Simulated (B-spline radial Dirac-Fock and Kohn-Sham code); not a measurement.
## Atomic meitnerium: differential elastic cross section for electrons at 176 eV

Method: relativistic (Dirac) partial waves in the static field of the Dirac-Fock atom with Furness-McCarthy exchange, without polarisation or absorption potentials. Computed with a radial finite-basis atomic code. Below a few hundred eV the neglected polarisation potential matters, most of all at small angles.

```
θ (°)  dσ/dΩ (Å²/sr)  Sherman function
    0           22.1             0.000
   10           11.4             0.016
   20           1.87             0.045
   30          0.140            -0.199
   40         0.0479            -0.305
   50          0.133             0.383
   60          0.108             0.594
   70         0.0127             0.560
   80          0.115            -0.539
   90          0.305            -0.278
  100          0.246            -0.228
  110         0.0507            -0.132
  120         0.0991             0.334
  130          0.284             0.170
  140          0.193             0.171
  150         0.0106            -0.392
  160          0.406            -0.091
  170           1.36            -0.026
  180           1.89             0.000
```

Task: What integrated cross sections go with this distribution?

Result: The total elastic cross section is 5.28 Å², the first transport cross section 2.67 Å² and the second, weighted with (3/2) sin²θ, 2.08 Å². The mean deflection is ⟨1 − cos θ⟩ = 0.505, and 27 % of the collisions scatter beyond 90°.

On this grid of angles the cross section has minima near 40°, 70°, 110°, 150°, from interference among the few low partial waves with large phase shifts.
